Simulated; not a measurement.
Q: Charge is removed step by step from the 2p (averaged over the sub-levels emptied) level of Sr, starting from [Kr] 5s2. Calculated with a radial shooting solver on a logarithmic mesh with Libxc functionals: Dirac Kohn-Sham, BLYP, spin-unpolarised, spherical densities, point nucleus. At the starting occupation the eigenvalue is -1917.6 eV. Estimate the energy to remove one whole electron from this level, the eigenvalue at the end, and how far E(n) bends from a straight line.

A: Delta-SCF 1965.9 eV; final eigenvalue -2014.9 eV; the deviation from the straight line is -12.165 eV at 0.5 electron removed, the largest on the grid computed. Slater's transition state (half an electron removed) gives 1965.7 eV. Integrating minus the eigenvalue over the occupation (Janak's theorem) gives 1965.9 eV. The mean slope of the eigenvalue, de/dn, is 97.3 eV per electron.

Time and hardware: 5 timed runs behind this took 0.14 to 0.15 s of wall time each (median 0.14 s), on one thread (processor not recorded).
